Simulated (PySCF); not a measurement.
## Working out the ionisation energy of Po⁺

Po⁺ [Xe] 4f14 5d10 6s2 6p3 (4S) → Po²⁺ [Xe] 4f14 5d10 6s2 6p2 (3P). Computed with PySCF 2.14 in aug-cc-pVQZ-PP with ECP60MDF, with scalar relativity through the core potential. Frozen: 5s2 5p6 5d10. Energies in hartree (1 hartree = 27.21139 eV):

```json
{"part": "UHF", "Po⁺ (lower)": "-236.459915", "Po²⁺ (upper)": "-235.817995"}
{"part": "MP2 opposite-spin", "Po⁺ (lower)": "-0.042000", "Po²⁺ (upper)": "-0.035718"}
{"part": "MP2 same-spin", "Po⁺ (lower)": "-0.015574", "Po²⁺ (upper)": "-0.007400"}
```

What does Hartree-Fock give?

(-235.817995) − (-236.459915) = 0.641920 hartree = 17.468 eV.

What do MP2 and SCS-MP2 (6/5 opposite-spin, 1/3 same-spin) give?

The opposite-spin parts differ by 0.171 eV and the same-spin parts by 0.222 eV. MP2: 17.468 + (0.171) + (0.222) = 17.861 eV. SCS-MP2: 17.468 + 1.2 × (0.171) + (0.222)/3 = 17.747 eV.

Reference: 19.3 ± 1.7 eV (semi-empirical (NIST evaluation); NIST Atomic Spectra Database, ionization energies), between the lowest levels; spin-orbit coupling is absent from the calculation.

What remains against the reference includes basis incompleteness, the frozen core and correlation beyond second order.
